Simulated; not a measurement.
All-electron atom: Rf I in [Rn] 5f14 6d2 7s2.

All-electron calculation, Dirac Kohn-Sham, Slater X-alpha with alpha = 0.588, spin-unpolarised, spherical densities, point nucleus; open shells fill j = l - 1/2 first. Program: a radial shooting solver on a logarithmic mesh with Libxc functionals.

Energy parts (eV):
part                   energy
total             -1052558.46
kinetic            1412142.03
electron-nucleus  -2834896.80
Hartree             384004.46
exchange            -13808.16

Orbitals (lengths in bohr, moments of r in powers of bohr):
orbital  occ.  eigenvalue (eV)       <r^4>  small-component weight
1s1/2       2        -157506.5   9.791e-08                1.72e-01
2s1/2       2        -30875.50  0.00001241                4.16e-02
2p1/2       2        -29855.06   6.812e-06                4.17e-02
2p3/2       4        -22669.45  0.00001652                3.31e-02
3s1/2       2        -8075.130   0.0004435                1.45e-02
3p1/2       2        -7617.809   0.0003679                1.44e-02
3p3/2       4        -5910.714   0.0006984                1.19e-02
3d3/2       4        -5233.862   0.0004279                1.18e-02
3d5/2       6        -4917.796   0.0005079                1.12e-02
4s1/2       2        -2193.944    0.008542                5.50e-03
4p1/2       2        -1982.436    0.008453                5.39e-03
4p3/2       4        -1511.211     0.01484                4.40e-03
4d3/2       4        -1190.582     0.01454                4.18e-03
4d5/2       6        -1109.435     0.01678                3.96e-03
4f5/2       6        -686.8449     0.01489                3.62e-03
4f7/2       8        -663.8329     0.01593                3.53e-03
5s1/2       2        -517.4792      0.1333                1.98e-03
5p1/2       2        -428.5334      0.1519                1.86e-03
5p3/2       4        -301.4650      0.2715                1.47e-03
5d3/2       4        -174.8985      0.4008                1.24e-03
5d5/2       6        -156.4608      0.4731                1.16e-03
5f5/2       6         -15.2420       2.406                6.80e-04
5f7/2       8         -12.3214       2.896                6.43e-04
6s1/2       2         -74.0652       3.119                4.90e-04
6p1/2       2         -46.7361       4.927                3.97e-04
6p3/2       4         -26.5807       11.66                2.60e-04
6d3/2       2          -1.1324       322.6                7.77e-05
6d5/2       0          -0.4080       968.1                5.69e-05
7s1/2       2          -4.5665       284.9                5.00e-05

The highest occupied level is 6d3/2 at -1.132 eV. The density falls to 0.001 e/bohr^3 at r = 5.06 bohr. For comparison, the ionisation energy in NIST's Atomic Spectra Database is 6.02 eV (theoretical). In exact Kohn-Sham theory the highest level is minus the ionisation energy, but local and semilocal functionals leave it too shallow, through self-interaction and a potential that decays too fast; potentials with the right tail come closer.

Beside tabulated values, note that spin-unpolarised runs miss the spin-polarisation part of the exchange energy of open shells.

Time and hardware: the run behind this took 0.28 s of wall time on one thread (processor not recorded).
